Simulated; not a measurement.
Results at the PBE0-D4/def2-TZVP geometry: size of the dipole moment (B3LYP/def2-TZVPP) 0.65 D; HOMO energy (PBE/def2-TZVPP) -7.54 eV; HOMO energy (PBE0/def2-TZVPP) -8.93 eV.

Each molecule was computed in one conformer, which needn't be the lowest.

Q: Which molecule gave them?
A. `C[O][Al]([CH3])[F]`
B. `[Cl][Al]([Cl])[I]`
C. `[CH3][Al]([OH])[F]`
D. `[NH2][Al]([F])[SH]`

A: C. The others give `[NH2][Al]([F])[SH]`: 1.55, -6.24, -7.58; `C[O][Al]([CH3])[F]`: 1.00, -6.70, -8.24; `[Cl][Al]([Cl])[I]`: 0.57, -7.04, -8.21.

B3LYP here is the variant with VWN-RPA as its local correlation; programs differ in this.

Wall times of runs on species here: PBE0-D4/def2-TZVP vibrational analysis (4 runs), 55 s to 1.7 min each. They ran on 2 to 4 threads of Arm Neoverse V2 (where recorded). Some shared hosts; development build.
